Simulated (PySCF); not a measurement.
Species: Ga(THF)Et3, C10H23GaO.
Bonds: Ga1–O2, Ga1–C15, Ga1–C22, Ga1–C29, O2–C3, O2–C6, C3–C4, C4–C5, C5–C6, C15–C16, C22–C23, C29–C30. Hydrogens: H7, H8 on C3; H9, H10 on C4; H11, H12 on C5; H13, H14 on C6; H17, H18 on C15; H19, H20, H21 on C16; H24, H25 on C22; H26, H27, H28 on C23; H31, H32 on C29; H33, H34, H35 on C30.

Computed by this run: PySCF 2.14.0, PBE0-D3(BJ)/def2-SVP geometry optimisation, gas phase; density fitting, grid level 1; the optimiser is geomeTRIC in internal coordinates, started from a GFN2-xTB structure with every atom displaced at random (about 0.03 Å).

The end geometry, which sets the zero of energy:
```
atom  x, y, z in Å
Ga1    -0.3412   -0.1814   -0.9018
O2     -0.4121   -0.1635    1.2728
C3     -0.1130    1.0294    2.0006
C4      1.1151    0.7085    2.8681
C5      1.4150   -0.7669    2.5668
C6      0.0971   -1.2711    2.0078
H7     -0.9901    1.2975    2.6123
H8      0.0552    1.8287    1.2677
H9      1.9687    1.3542    2.6210
H10     0.8857    0.8626    3.9325
H11     2.1972   -0.8538    1.7988
H12     1.7415   -1.3299    3.4521
H13     0.1822   -2.1207    1.3178
H14    -0.6191   -1.5339    2.8076
C15     1.6492   -0.2609   -1.1134
C16     2.0882   -0.2686   -2.5773
H17     2.0333   -1.1661   -0.6093
H18     2.1096    0.5981   -0.5921
H19     3.1844   -0.3223   -2.6986
H20     1.6660   -1.1276   -3.1256
H21     1.7538    0.6380   -3.1088
C22    -1.2566    1.5638   -1.2430
C23    -0.3466    2.7677   -1.4676
H24    -1.9578    1.7569   -0.4107
H25    -1.9066    1.4175   -2.1245
H26    -0.9045    3.7034   -1.6472
H27     0.3184    2.9567   -0.6068
H28     0.3179    2.6185   -2.3340
C29    -1.4010   -1.8503   -1.1659
C30    -2.8077   -1.8018   -0.5766
H31    -0.8464   -2.7230   -0.7761
H32    -1.4565   -2.0193   -2.2573
H33    -3.3914   -2.7186   -0.7717
H34    -2.7859   -1.6609    0.5172
H35    -3.3872   -0.9576   -0.9854
```

**Question.** These geometries come from the run, each turned onto the end geometry. Order them by energy, lowest first.
A.
```
atom  x, y, z in Å
Ga1    -0.2872   -0.2135   -0.9047
O2     -0.4258   -0.1522    1.2830
C3     -0.1804    1.0217    2.0227
C4      1.1028    0.7008    2.8716
C5      1.3859   -0.7788    2.5571
C6      0.0649   -1.2639    2.0156
H7     -1.0315    1.2385    2.6828
H8     -0.0045    1.8454    1.3218
H9      1.9195    1.3874    2.6284
H10     0.8274    0.8284    3.9280
H11     2.1753   -0.8694    1.7958
H12     1.7103   -1.3307    3.4489
H13     0.1267   -2.1303    1.3410
H14    -0.6382   -1.5167    2.8312
C15     1.6904   -0.2379   -1.1331
C16     2.0996   -0.2307   -2.6102
H17     2.1339   -1.1125   -0.6284
H18     2.1207    0.6471   -0.6237
H19     3.1896   -0.2950   -2.7495
H20     1.6660   -1.0877   -3.1613
H21     1.7239    0.6596   -3.1378
C22    -1.2391    1.5059   -1.2296
C23    -0.3147    2.7144   -1.5195
H24    -1.8789    1.7625   -0.3672
H25    -1.9422    1.3786   -2.0724
H26    -0.8960    3.6404   -1.6142
H27     0.3903    2.8639   -0.6862
H28     0.2876    2.5392   -2.4198
C29    -1.3858   -1.8536   -1.1859
C30    -2.7778   -1.7406   -0.5530
H31    -0.8654   -2.7460   -0.7964
H32    -1.4862   -2.0172   -2.2730
H33    -3.3866   -2.6423   -0.7373
H34    -2.7024   -1.6555    0.5443
H35    -3.3172   -0.8563   -0.9199
```
B.
```
atom  x, y, z in Å
Ga1    -0.3072   -0.2080   -0.9027
O2     -0.4265   -0.1631    1.2791
C3     -0.1513    1.0105    2.0286
C4      1.0965    0.7029    2.8800
C5      1.4057   -0.7648    2.5613
C6      0.0830   -1.2695    2.0103
H7     -1.0233    1.2365    2.6664
H8     -0.0094    1.8284    1.3131
H9      1.9342    1.3729    2.6328
H10     0.8612    0.8287    3.9449
H11     2.1885   -0.8442    1.7888
H12     1.7421   -1.3277    3.4423
H13     0.1545   -2.1241    1.3243
H14    -0.6247   -1.5279    2.8177
C15     1.6794   -0.2414   -1.1185
C16     2.0975   -0.2439   -2.5895
H17     2.1100   -1.1262   -0.6123
H18     2.1131    0.6374   -0.6109
H19     3.1915   -0.2959   -2.7246
H20     1.6714   -1.1006   -3.1360
H21     1.7466    0.6618   -3.1111
C22    -1.2435    1.5281   -1.2336
C23    -0.3307    2.7223   -1.5171
H24    -1.8956    1.7584   -0.3736
H25    -1.9417    1.3882   -2.0813
H26    -0.8920    3.6620   -1.6474
H27     0.3844    2.8957   -0.6962
H28     0.2781    2.5628   -2.4234
C29    -1.3966   -1.8563   -1.1759
C30    -2.7926   -1.7570   -0.5610
H31    -0.8724   -2.7504   -0.7913
H32    -1.4779   -2.0164   -2.2651
H33    -3.4144   -2.6480   -0.7645
H34    -2.7452   -1.6515    0.5343
H35    -3.3378   -0.8766   -0.9389
```
C.
```
atom  x, y, z in Å
Ga1    -0.2492   -0.2384   -0.9227
O2     -0.4134   -0.1518    1.2898
C3     -0.1765    1.0119    2.0477
C4      1.2156    0.6957    2.9252
C5      1.3836   -0.8095    2.5971
C6      0.0517   -1.2387    2.0327
H7     -0.9576    1.2411    2.7022
H8      0.0961    1.8611    1.3663
H9      1.9599    1.3318    2.7341
H10     0.8845    0.8282    4.0213
H11     2.1460   -0.8886    1.9003
H12     1.6967   -1.3551    3.5297
H13     0.0652   -2.0669    1.3267
H14    -0.7093   -1.4796    2.8549
C15     1.7391   -0.2769   -1.1638
C16     2.1533   -0.2446   -2.6213
H17     2.1689   -1.1040   -0.6779
H18     2.2149    0.6360   -0.6760
H19     3.2329   -0.3670   -2.7556
H20     1.6376   -1.1340   -3.1199
H21     1.7533    0.6061   -3.1925
C22    -1.2831    1.5707   -1.2763
C23    -0.3658    2.8566   -1.6103
H24    -1.9533    1.8801   -0.4013
H25    -1.9501    1.4752   -2.0820
H26    -0.9883    3.7880   -1.6705
H27     0.3217    2.9252   -0.6890
H28     0.2000    2.6704   -2.4276
C29    -1.3942   -1.9212   -1.2286
C30    -2.8086   -1.7971   -0.5855
H31    -0.8850   -2.7982   -0.8343
H32    -1.5285   -2.1080   -2.3327
H33    -3.3735   -2.6968   -0.7302
H34    -2.6832   -1.7505    0.5493
H35    -3.3465   -0.9483   -0.9302
```
D.
```
atom  x, y, z in Å
Ga1    -0.3250   -0.1946   -0.8998
O2     -0.4249   -0.1646    1.2761
C3     -0.1330    1.0213    2.0183
C4      1.1085    0.7043    2.8676
C5      1.4139   -0.7676    2.5536
C6      0.0914   -1.2736    2.0051
H7     -1.0074    1.2678    2.6435
H8      0.0102    1.8356    1.2960
H9      1.9573    1.3550    2.6150
H10     0.8926    0.8492    3.9363
H11     2.1857   -0.8458    1.7744
H12     1.7543   -1.3367    3.4300
H13     0.1697   -2.1231    1.3145
H14    -0.6175   -1.5350    2.8122
C15     1.6661   -0.2495   -1.1027
C16     2.0995   -0.2605   -2.5688
H17     2.0710   -1.1419   -0.5927
H18     2.1097    0.6240   -0.5912
H19     3.1953   -0.3152   -2.6939
H20     1.6743   -1.1194   -3.1148
H21     1.7674    0.6476   -3.0992
C22    -1.2524    1.5470   -1.2360
C23    -0.3473    2.7459   -1.4981
H24    -1.9247    1.7496   -0.3821
H25    -1.9340    1.3955   -2.0922
H26    -0.9048    3.6866   -1.6541
H27     0.3570    2.9298   -0.6677
H28     0.2776    2.5974   -2.3943
C29    -1.3993   -1.8540   -1.1670
C30    -2.8024   -1.7774   -0.5722
H31    -0.8624   -2.7401   -0.7833
H32    -1.4631   -2.0154   -2.2591
H33    -3.4132   -2.6727   -0.7835
H34    -2.7746   -1.6556    0.5236
H35    -3.3603   -0.9106   -0.9640
```

**Answer.** D (0.002 eV), B (0.016 eV), A (0.103 eV), C (1.693 eV).

In the order of the answer:

```
step  E above end (eV)  largest force (eV/Å)  rms force component (eV/Å)  rms distance from end (Å)  rms bond change (Å)  bond most changed (Å)
   4             0.002                  0.06                       0.013                      0.033                0.001          Ga1–O2 +0.003
   2             0.016                  0.25                       0.066                      0.056                0.003          Ga1–O2 +0.010
   1             0.103                  1.32                       0.253                      0.072                0.009           C3–C4 +0.034
   0             1.693                  7.89                       1.524                      0.105                0.053           C3–C4 +0.138
```

The cost below is that of the whole optimisation. Time: 3.6 min wall, 8.7 min CPU; peak memory 2.5 GiB. Hardware: an AMD EPYC 9R45 with 2 threads, no GPU, shared host.
